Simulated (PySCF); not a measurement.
Molfile (atoms numbered from 1):
```
C2H10N2OSi2
     RDKit          3D

 17 16  0  0  0  0  0  0  0  0999 V2000
   -2.7796    0.7472   -0.2084 C   0  0  0  0  0  0  0  0  0  0  0  0
   -1.9427   -0.9522   -0.1605 Si  0  0  0  0  0  4  0  0  0  0  0  0
   -0.2604   -0.8223   -0.6700 N   0  0  0  0  0  0  0  0  0  0  0  0
    0.5682   -0.1556    0.1583 C   0  0  0  0  0  0  0  0  0  0  0  0
    0.1002    0.3172    1.1856 O   0  0  0  0  0  0  0  0  0  0  0  0
    2.4097    0.0548   -0.2946 Si  0  0  0  0  0  4  0  0  0  0  0  0
    3.1042    0.5534    1.1845 N   0  0  0  0  0  0  0  0  0  0  0  0
   -2.6447    1.2267   -1.1751 H   0  0  0  0  0  0  0  0  0  0  0  0
   -2.3645    1.4050    0.5486 H   0  0  0  0  0  0  0  0  0  0  0  0
   -3.8465    0.6592   -0.0271 H   0  0  0  0  0  0  0  0  0  0  0  0
   -2.4871   -1.8370   -1.2011 H   0  0  0  0  0  0  0  0  0  0  0  0
   -1.9928   -1.5924    1.1496 H   0  0  0  0  0  0  0  0  0  0  0  0
    0.1235   -1.2328   -1.5048 H   0  0  0  0  0  0  0  0  0  0  0  0
    2.9851   -1.2309   -0.7032 H   0  0  0  0  0  0  0  0  0  0  0  0
    2.4981    0.9952   -1.4249 H   0  0  0  0  0  0  0  0  0  0  0  0
    2.4900    0.9420    1.8835 H   0  0  0  0  0  0  0  0  0  0  0  0
    4.0321    0.9345    1.2498 H   0  0  0  0  0  0  0  0  0  0  0  0
  1  2  1  0
  2  3  1  0
  3  4  1  0
  4  5  2  0
  4  6  1  0
  6  7  1  0
  1  8  1  0
  1  9  1  0
  1 10  1  0
  2 11  1  0
  2 12  1  0
  3 13  1  0
  6 14  1  0
  6 15  1  0
  7 16  1  0
  7 17  1  0
M  END
```

- shielding tensors at PBE0/pcSseg-1 (GIAO)
- geometry: GFN2-xTB
- program: PySCF
- relativity neglected, no solvent, fast rotation and ring inversion assumed for equivalent nuclei, a single conformation

δ = σ(ref) − σ, references computed at the same level: $^{13}$C (186.93 ppm) and $^{1}$H (31.72 ppm) and $^{29}$Si (349.16 ppm) against TMS; $^{15}$N (267.73 ppm) vs NH3; H2O for $^{17}$O (336.08 ppm).

```json
{"atoms": "H11/H12", "nucleus": "$^{1}$H", "count": "2", "Hirshfeld charge": "-0.08", "δ (ppm)": "4.73"}
{"atoms": "O5", "nucleus": "$^{17}$O", "count": "1", "Hirshfeld charge": "-0.25", "δ (ppm)": "?"}
{"atoms": "H16/H17", "nucleus": "$^{1}$H", "count": "2", "Hirshfeld charge": "0.12", "δ (ppm)": "?"}
{"atoms": "C4", "nucleus": "$^{13}$C", "count": "1", "Hirshfeld charge": "0.09", "δ (ppm)": "192.6"}
{"atoms": "H14/H15", "nucleus": "$^{1}$H", "count": "2", "Hirshfeld charge": "-0.09", "δ (ppm)": "5.02"}
{"atoms": "N7", "nucleus": "$^{15}$N", "count": "1", "Hirshfeld charge": "-0.32", "δ (ppm)": "-4.8"}
{"atoms": "H8/H9/H10", "nucleus": "$^{1}$H", "count": "3", "Hirshfeld charge": "0.04", "δ (ppm)": "0.41"}
{"atoms": "N3", "nucleus": "$^{15}$N", "count": "1", "Hirshfeld charge": "-0.20", "δ (ppm)": "144.8"}
{"atoms": "Si2", "nucleus": "$^{29}$Si", "count": "1", "Hirshfeld charge": "0.38", "δ (ppm)": "?"}
{"atoms": "C1", "nucleus": "$^{13}$C", "count": "1", "Hirshfeld charge": "-0.21", "δ (ppm)": "-3.5"}
{"atoms": "Si6", "nucleus": "$^{29}$Si", "count": "1", "Hirshfeld charge": "0.36", "δ (ppm)": "?"}
{"atoms": "H13", "nucleus": "$^{1}$H", "count": "1", "Hirshfeld charge": "0.13", "δ (ppm)": "5.19"}
```

Problem. Estimate the values marked ?.

Solution. 
- H16/H17: 0.44 ppm, hydrogen on a nitrogen bonded to Si; exchangeable, gas-phase position
- Si2: -43.9 ppm, silicon bonded to C, N, 2 H
- Si6: -62.0 ppm, silicon bonded to C, N, 2 H
- O5: 503.7 ppm, amide-type carbonyl oxygen

Exchangeable OH/NH protons stand at their gas-phase positions; hydrogen bonding in a real sample shifts them, mostly to higher δ. Shifts are as computed. Against solution values, carbons near 30 ppm lie about +3 ppm off and those near 130 ppm about +5 ppm. Of 1211 compounds with measured shifts, 218 miss one by over three times the rms of a fit or turn the order of signals round; such compounds aren't used in these exercises. Hydrogen bonding in solution shields acid and N–H amide carbonyl oxygens by tens of ppm. Hydrogen bonding in solution deshields acid and N–H amide carbonyl carbons by as much as 10 ppm beyond these values. Unscaled 17O shifts of doubly bonded oxygen tend to come out too high, by tens of ppm or more. Experimental scales use liquid or dissolved standards, which lie at an offset from isolated NH3 (liquid NH3: subtract about 20 ppm) and H2O (liquid H2O: subtract about 36 ppm).

The PBE0/pcSseg-1 NMR shielding run behind this (17 atoms in its input) took 59 s of wall time on one thread of Arm Neoverse N1, with a peak memory of 0.96 GiB. The host was shared, so the time is rough.
